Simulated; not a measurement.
Basis sets compared for mer-Cr(maa)3 (C₁₅H₂₁CrO₉). The state is a quartet with charge 0. Geometry PBE-D4/def2-SVP. The program on 2 threads of AMD EPYC 7R13 on a shared host and a share (18 GiB) of an NVIDIA H100 80GB HBM3; times are rough, and most runs start from earlier orbitals.

```xyz
46

C     1.172    0.254    2.572
C     1.761    1.099    3.678
C     1.044   -1.132    2.745
C     0.502   -1.981    1.745
C    -0.081   -4.172    1.081
C     0.764    2.654   -1.482
C     0.377    4.065   -1.858
C     2.014    2.146   -1.860
C     2.437    0.831   -1.532
C     4.117   -0.823   -1.663
C    -2.040   -0.710   -1.981
C    -2.331   -1.293   -3.345
C    -3.093   -0.460   -1.090
C    -2.887    0.091    0.201
C    -3.832    0.845    2.231
Cr   -0.005    0.216   -0.106
O     0.825    0.912    1.521
O     0.460   -3.291    2.070
O     0.067   -1.641    0.605
O    -0.133    2.014   -0.812
O     3.665    0.497   -1.977
O     1.788   -0.041   -0.878
O    -0.794   -0.486   -1.747
O    -4.008    0.285    0.927
O    -1.780    0.413    0.731
H     2.638    1.655    3.287
H     1.018    1.860    3.992
H     2.067    0.502    4.557
H     1.373   -1.602    3.680
H    -0.025   -5.186    1.517
H     0.504   -4.125    0.140
H    -1.133   -3.912    0.845
H    -0.586    4.048   -2.408
H     0.205    4.655   -0.934
H     1.145    4.567   -2.473
H     2.709    2.769   -2.434
H     5.126   -0.909   -2.104
H     3.442   -1.590   -2.094
H     4.162   -0.980   -0.565
H    -1.910   -0.627   -4.126
H    -1.809   -2.267   -3.446
H    -3.411   -1.438   -3.527
H    -4.126   -0.677   -1.385
H    -4.848    0.942    2.656
H    -3.341    1.838    2.177
H    -3.209    0.186    2.869
```

Single mean-field runs in def2-SVP, def2-TZVP are fitted with def2-universal-jkfit.

Binding counts from free atoms (C triplet, Cr septet, O triplet, H doublet) in the same basis, without a counterpoise term.

```csv
level,functions,energy (Eh),HOMO (eV),LUMO (eV),binding per atom (eV),wall time
PBE-D4/def2-SVP,472,-2303.2879,-4.41,-2.41,4.89,6.5 s
PBE0-D4/def2-SVP,472,-2303.3292,-6.15,-1.32,4.74,10 s
```

**Question.** Estimate the rows for PBE-D4/def2-TZVP (with forces), PBE0-D4/def2-TZVP.

**Answer.** 
```
                         level  functions  energy (Eh)  HOMO (eV)  LUMO (eV)  binding per atom (eV)  wall time
PBE-D4/def2-TZVP (with forces)        915   -2304.8467      -4.43      -2.46                   4.81      9.5 s
             PBE0-D4/def2-TZVP        915   -2304.8790      -6.18      -1.33                   4.66       11 s
```
